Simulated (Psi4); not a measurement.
H2BrF2NSi (SMILES N[Si](F)(F)Br), singlet, at a GFN2-xTB geometry.

Psi4 was given this input:
```
memory 2 GB

molecule mol {
0 1
N     2.061085    0.103192    0.714862
Si    0.426382    0.474563    0.481255
F    -0.309245    0.483487    1.884737
F     0.306158    1.943661   -0.100368
Br   -0.727582   -0.824745   -0.832212
H     2.346388   -0.650857    1.313927
H     2.749823    0.306379    0.012565
}

set {
  basis cc-pvdz
  reference rks
}

energy('b3lyp')
print_variables()
```

Problem. What does this run give for the nuclear repulsion energy, number of basis functions, total energy, dipole moment?

Solution. 
```json
{
 "nuclear_repulsion_energy": "453.9033 Eh",
 "number_of_basis_functions": "97",
 "total_energy": "-3119.367366 Ha",
 "dipole_moment": "3.00 D"
}
```
